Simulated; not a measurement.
Results of a calculation; reference values are marked as such.
Pa50+, configuration [Kr] 4d5.

Level of theory: scalar-relativistic Kohn-Sham, PBE, spin-polarised, spherical densities, finite nucleus; open shells are filled with parallel spins first (spin-orbit coupling, left out, can overturn this in heavy ions); Fermi nuclear charge, rms radius 5.6995 fm (a radial shooting solver on a logarithmic mesh with Libxc functionals).

Energy parts (eV):
| part | energy |
|---|---|
| total | -691399.79 |
| kinetic | 816444.79 |
| electron-nucleus | -1638494.46 |
| Hartree | 140431.96 |
| exchange-correlation | -9782.07 |

Orbitals (lengths in bohr, moments of r in powers of bohr):
| orbital | occ. | eigenvalue (eV) | <1/r> | <r^2> |
|---|---|---|---|---|
| 1s up | 1 | -115418.1 | 120.2 | 0.0002701 |
| 1s down | 1 | -115418.0 | 120.2 | 0.0002701 |
| 2s up | 1 | -23552.25 | 28.34 | 0.004038 |
| 2s down | 1 | -23544.85 | 28.35 | 0.004037 |
| 2p up | 3 | -20072.44 | 23.82 | 0.003587 |
| 2p down | 3 | -20066.12 | 23.83 | 0.003586 |
| 3s up | 1 | -7746.867 | 10.57 | 0.02538 |
| 3s down | 1 | -7743.183 | 10.57 | 0.02535 |
| 3p up | 3 | -6771.544 | 9.303 | 0.02688 |
| 3p down | 3 | -6767.419 | 9.306 | 0.02685 |
| 3d up | 5 | -5930.610 | 8.638 | 0.02217 |
| 3d down | 5 | -5924.345 | 8.638 | 0.02215 |
| 4s up | 1 | -3527.749 | 5.027 | 0.1023 |
| 4s down | 1 | -3509.602 | 5.025 | 0.1024 |
| 4p up | 3 | -3173.010 | 4.542 | 0.1129 |
| 4p down | 3 | -3155.222 | 4.536 | 0.1132 |
| 4d up | 5 | -2839.727 | 4.226 | 0.1129 |
| 4d down | 0 | -2821.884 | 4.222 | 0.1132 |

The highest occupied level is 4d up at -2839.7 eV. For comparison, the ionisation energy in NIST's Atomic Spectra Database is 2837 eV (theoretical). In exact Kohn-Sham theory the highest level is minus the ionisation energy, but local and semilocal functionals leave it too shallow, through self-interaction and a potential that decays too fast; potentials with the right tail come closer. Spin moment in Bohr magnetons: 5. The electron density at the nucleus is 6.298e+06 e/bohr^3 (large components only).

Timing: the run behind this took 0.19 s (wall time) on one thread (processor not recorded).
